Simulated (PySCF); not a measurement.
The dipole of `C=CCCC#C[SiH2][SiH2]C#N` from its density and from atomic charges.

Coordinates (GFN2-xTB, Å) and charges (e) from the PBE0/pcSseg-1 density (PySCF):

```tsv
atom	x	y	z	Mulliken	IAO	Hirshfeld	ESP-fitted
C1	-1.054	-0.346	-1.827	-0.1472	-0.3139	-0.1007	-0.5840
C2	-1.533	-1.302	-1.054	-0.2534	-0.1360	-0.0405	-0.0525
C3	-0.699	-2.374	-0.427	-0.1820	-0.2507	-0.0585	-0.0826
C4	-0.671	-2.220	1.105	-0.1846	-0.2740	-0.0469	-0.1316
C5	-0.082	-0.947	1.462	+0.0679	+0.0187	-0.0135	+0.0351
C6	0.413	0.126	1.705	-0.4567	-0.3799	-0.1851	-0.3568
Si7	1.137	1.803	1.930	+0.3733	+0.5075	+0.2786	+0.4172
Si8	0.952	2.899	-0.103	+0.3869	+0.4492	+0.2941	+0.2030
C9	1.869	1.911	-1.394	-0.1784	-0.1408	-0.0267	+0.2156
N10	2.437	1.273	-2.159	-0.2214	-0.2050	-0.1978	-0.4130
H11	-0.007	-0.286	-2.074	+0.1445	+0.1537	+0.0375	+0.2593
H12	-1.688	0.415	-2.251	+0.1127	+0.1497	+0.0449	+0.2105
H13	-2.589	-1.335	-0.814	+0.0995	+0.1376	+0.0422	+0.1344
H14	0.320	-2.322	-0.814	+0.1356	+0.1484	+0.0480	+0.1082
H15	-1.117	-3.355	-0.670	+0.1352	+0.1471	+0.0478	+0.0601
H16	-0.086	-3.030	1.550	+0.1601	+0.1698	+0.0611	+0.1087
H17	-1.688	-2.269	1.504	+0.1541	+0.1644	+0.0576	+0.1110
H18	2.525	1.654	2.389	-0.0373	-0.0885	-0.0607	-0.0747
H19	0.375	2.495	2.982	-0.0458	-0.0961	-0.0658	-0.0804
H20	1.580	4.225	-0.183	-0.0362	-0.0846	-0.0608	-0.0596
H21	-0.401	3.002	-0.660	-0.0266	-0.0764	-0.0549	-0.0280
```

Question: What dipole does each set of charges give (1 e·Å = 4.803 D), and what does the density give?

Answer: The full density gives (-2.31, 0.24, 2.54) D, 3.44 D in size; dipole vectors point from the negative to the positive end.

```csv
scheme,μx,μy,μz,size (D),share of the full size (%),angle to the full dipole (°)
Mulliken,-2.25,0.64,2.79,3.64,106,7
IAO,-1.92,1.18,2.71,3.52,102,17
Hirshfeld,-1.67,0.24,2.11,2.70,78,4
ESP-fitted,-2.31,0.22,2.53,3.43,100,0
```

Question: Which set comes closest?

Answer: Length of the difference vector: ESP-fitted 0.02 D, Mulliken 0.48 D, Hirshfeld 0.77 D, IAO 1.03 D. Closest: ESP-fitted. 

Question: What is left for the Hirshfeld atoms' own dipoles?

Answer: The shares of the density sum to the whole, so what Σ q r misses lies in dipoles about the nuclei. The atomic dipoles sum to (-2.31, 0.24, 2.54) − (-1.67, 0.24, 2.11) = (-0.64, 0.00, 0.43) D, 0.77 D in size.

Question: With the origin at the mean of the coordinates, (0.000, 0.001, 0.009) Å, which are the largest single terms, by size, of the Mulliken dipole along the direction of the full one?

Answer: N10 +3.35, C6 -2.15, C9 +1.85, H17 +1.54, Si7 +1.40 D; all 21 atoms together +3.61 D. The single terms depend on the origin, their sum doesn't.

Question: Give the size of the full dipole in other units.

Answer: 3.44 D = 1.354 au = 0.717 e·Å = 11.48 × 10⁻³⁰ C·m.

One conformer (not necessarily the lowest) at the GFN2-xTB geometry, without solvent, vibrations or thermal averaging.

Conformer computed: `[CH2:1]=[CH:2][CH2:3][CH2:4][C:5]#[C:6][SiH2:7][SiH2:8][C:9]#[N:10]`: C1–C2–C3–C4 113°, C2–C3–C4–C5 -61°, C6–Si7–Si8–C9 -59°.

Time and hardware: the PBE0/pcSseg-1 NMR shielding run behind this (21 atoms in its input) needed 64 s on one thread of Arm Neoverse V1, with a peak memory of 1.1 GiB. The host was shared, so the time is rough.
